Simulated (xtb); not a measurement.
xtb input (GFN2-xTB):

```bash
xtb mol.xyz --gfn 2 --ohess tight --chrg 1 --uhf 0
```
mol.xyz:
```
2

Cd    -0.60313196    -0.68516698    -0.61475850
Cl     0.60406759     0.68666347     0.62409411
```

Output:

```
-----------------------------------------------------------
     |                   =====================                   |
     |                           x T B                           |
     |                   =====================                   |
     |                         S. Grimme                         |
     |          Mulliken Center for Theoretical Chemistry        |
     |                    University of Bonn                     |
      -----------------------------------------------------------

   xtb is free software: you can redistribute it and/or modify it under
   the terms of the GNU Lesser General Public License as published by
   the Free Software Foundation, either version 3 of the License, or
   (at your option) any later version.

   xtb is distributed in the hope that it will be useful,
   but WITHOUT ANY WARRANTY; without even the implied warranty of
   MERCHANTABILITY or FITNESS FOR A PARTICULAR PURPOSE.  See the
   GNU Lesser General Public License for more details.

   Cite this work as:
   * C. Bannwarth, E. Caldeweyher, S. Ehlert, A. Hansen, P. Pracht,
     J. Seibert, S. Spicher, S. Grimme, WIREs Comput. Mol. Sci., 2020, 11,
     e01493. DOI: 10.1002/wcms.1493

   for GFN2-xTB:
   * C. Bannwarth, S. Ehlert and S. Grimme., J. Chem. Theory Comput., 2019,
     15, 1652-1671. DOI: 10.1021/acs.jctc.8b01176
   for GFN1-xTB:
   * S. Grimme, C. Bannwarth, P. Shushkov, J. Chem. Theory Comput., 2017,
     13, 1989-2009. DOI: 10.1021/acs.jctc.7b00118
   for GFN0-xTB:
   * P. Pracht, E. Caldeweyher, S. Ehlert, S. Grimme, ChemRxiv, 2019, preprint.
     DOI: 10.26434/chemrxiv.8326202.v1
   for GFN-FF:
   * S. Spicher and S. Grimme, Angew. Chem. Int. Ed., 2020, 59, 15665-15673.
     DOI: 10.1002/anie.202004239

   for ALPB and GBSA implicit solvation:
   * S. Ehlert, M. Stahn, S. Spicher, S. Grimme, J. Chem. Theory Comput.,
     2021, 17, 4250-4261. DOI: 10.1021/acs.jctc.1c00471

   for ddCOSMO and CPCM-X implicit solvation:
   * M. Stahn, S. Ehlert, S. Grimme, J. Phys. Chem. A,
     2023, XX, XXXX-XXXX. DOI: 10.1021/acs.jpca.3c04382

   for DFT-D4:
   * E. Caldeweyher, C. Bannwarth and S. Grimme, J. Chem. Phys., 2017,
     147, 034112. DOI: 10.1063/1.4993215
   * E. Caldeweyher, S. Ehlert, A. Hansen, H. Neugebauer, S. Spicher,
     C. Bannwarth and S. Grimme, J. Chem. Phys., 2019, 150, 154122.
     DOI: 10.1063/1.5090222
   * E. Caldeweyher, J.-M. Mewes, S. Ehlert and S. Grimme, Phys. Chem. Chem. Phys.
     2020, 22, 8499-8512. DOI: 10.1039/D0CP00502A

   for sTDA-xTB:
   * S. Grimme and C. Bannwarth, J. Chem. Phys., 2016, 145, 054103.
     DOI: 10.1063/1.4959605

   in the mass-spec context:
   * V. Asgeirsson, C. Bauer and S. Grimme, Chem. Sci., 2017, 8, 4879.
[...]
Topologies differ in total number of bonds
Writing topology from bond orders to xtbtopo.mol

molecular dipole:
                 x           y           z       tot (Debye)
 q only:       -0.285      -0.324      -0.285
   full:       -0.605      -0.687      -0.613       2.799
molecular quadrupole (traceless):
                xx          xy          yy          xz          yz          zz
 q only:       -0.222       2.217       0.346       1.999       2.271      -0.125
  q+dip:       -0.398       3.989       0.624       3.596       4.086      -0.226
   full:       -0.282       2.841       0.446       2.559       2.908      -0.164

           -------------------------------------------------
Molecule has the following symmetry elements: (Cinf) (sigma)
It seems to be the Cinfv point group
          |                Geometry Summary                 |
           -------------------------------------------------

      molecular mass/u    :      147.8644954
   center of mass at/Å    :       -0.3136891      -0.3562471      -0.3177216
  moments of inertia/u·Å² :       -0.4470874E-14   0.1313667E+03   0.1313667E+03
rotational constants/cm⁻¹ :       -0.3770545E+16   0.1283250E+00   0.1283250E+00

 * 1 selected distances

     #   Z          #   Z                                           value/Å
     0   0          0   0                                         0.0000000 (max)

 * 0 distinct bonds (by element types)

   Z      Z             #   av. dist./Å        max./Å        min./Å

           -------------------------------------------------
          |               Frequency Printout                |
           -------------------------------------------------
 vibrational frequencies (cm⁻¹)
eigval :        0.00     0.00     0.00     0.00     0.00   323.04
 reduced masses (amu)
   1: 93.96   2: 93.96   3: 93.96   4: 53.91   5: 53.91   6: 53.91
 IR intensities (km·mol⁻¹)
   1:  6.59   2:  6.59   3:  6.59   4:  0.00   5:  0.00   6:  0.28
 Raman intensities (Ä⁴*amu⁻¹)
   1:  0.00   2:  0.00   3:  0.00   4:  0.00   5:  0.00   6:  0.00
 output can be read by thermo (or use thermo option).
 writing <g98.out> molden fake output.
 recommended (thermochemical) frequency scaling factor: 1.0
           -------------------------------------------------
          |             Thermodynamic Functions             |
           -------------------------------------------------

cin symmetry found (for desy threshold:  0.10E+00) used in thermo

          ...................................................
          :                      SETUP                      :
          :.................................................:
          :  # frequencies                           1      :
          :  # imaginary freq.                       0      :
          :  linear?                              true      :
          :  only rotor calc.                    false      :
          :  symmetry                              cin      :
          :  rotational number                       1      :
          :  scaling factor                  1.0000000      :
          :  rotor cutoff                   50.0000000 cm⁻¹ :
          :  imag. cutoff                  -20.0000000 cm⁻¹ :
          :.................................................:

    mode    ω/cm⁻¹     T·S(HO)/kcal·mol⁻¹    T·S(FR)/kcal·mol⁻¹   T·S(vib)
   ------------------------------------------------------------------------
   ------------------------------------------------------------------------

   temp. (K)  partition function   enthalpy   heat capacity  entropy
                                   cal/mol     cal/K/mol   cal/K/mol   J/K/mol
 298.15  VIB   1.27                  246.071      1.629      1.295
         ROT  0.161E+04              592.502      1.987     16.667
         INT  0.205E+04              838.573      3.616     17.962
         TR   0.174E+28             1481.254      4.968     40.865
         TOT                        2319.8267     8.5844    58.8274   246.1337

       T/K    H(0)-H(T)+PV         H(T)/Eh          T*S/Eh         G(T)/Eh
   ------------------------------------------------------------------------
    298.15    0.369688E-02    0.443282E-02    0.279508E-01   -0.235180E-01
   ------------------------------------------------------------------------

         :::::::::::::::::::::::::::::::::::::::::::::::::::::
         ::                  THERMODYNAMIC                  ::
         :::::::::::::::::::::::::::::::::::::::::::::::::::::
         :: total free energy          -4.677808398994 Eh   ::
         ::.................................................::
         :: total energy               -4.654290440090 Eh   ::
         :: zero point energy           0.000735944458 Eh   ::
         :: G(RRHO) w/o ZPVE           -0.024253903361 Eh   ::
         :: G(RRHO) contrib.           -0.023517958903 Eh   ::
Note: The following floating-point exceptions are signalling: IEEE_DENORMAL
normal termination of xtb
         :::::::::::::::::::::::::::::::::::::::::::::::::::::

optimized geometry written to: xtbopt.xyz

           -------------------------------------------------
          | TOTAL ENERGY               -4.654290440090 Eh   |
          | TOTAL ENTHALPY             -4.649857616428 Eh   |
          | TOTAL FREE ENERGY          -4.677808398994 Eh   |
          | GRADIENT NORM               0.000367230600 Eh/α |
          | HOMO-LUMO GAP               2.150968275760 eV   |
           -------------------------------------------------

------------------------------------------------------------------------
------------------------------------------------------------------------
 total:
 SCF:
 ANC optimizer:
 analytical hessian:
```
